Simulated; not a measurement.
Results of a calculation; reference values are marked as such.
All-electron atom: Kr V in [Ar] 3d10 4p2 5p2 (not the ground configuration). Level of theory: scalar-relativistic Kohn-Sham, exchange-only PBE, spin-unpolarised, spherical densities, point nucleus (a radial shooting solver on a logarithmic mesh with Libxc functionals).

Local quantities along the radius. ELF = 1/(1 + alpha^2) is the electron localisation function; alpha = (tau - tau_W)/tau_unif compares the Pauli kinetic energy density with that of the uniform gas. tau is taken from the large components.

```
   r/bohr * ELF (the largest magnitude, 1, reaches the edge; | marks zero)
  0.00282 |                                                      *
 0.003731 |                                                      *
 0.004976 |                                                      *
 0.006584 |                                                      *
 0.008711 |                                                      *
  0.01153 |                                                      *
  0.01537 |                                                      *
  0.02034 |                                                     *
  0.02691 |                                                    *
  0.03561 |                                            *
  0.04712 |                           *
  0.06284 |               *
  0.08315 |                       *
     0.11 |                                      *
   0.1456 |                                          *
   0.1942 |                              *
   0.2569 |             *
   0.3399 |                         *
   0.4497 |                                        *
   0.5998 |                                        *
   0.7936 |                         *
     1.05 |       *
    1.389 |        *
    1.853 | *
    2.452 | *
    3.244 |                      *
    4.293 |                   *
    5.725 |  *
    7.575 *
```

On this mesh the ELF has minima near r = 0.063, 0.26, 1.2, 2.1 bohr, which separate the shells, and maxima near 0.15 (0.78), 0.52 (0.78), 1.4 (0.17), 3.7 (0.46).

The run behind this took 0.1 s on one thread (processor not recorded).
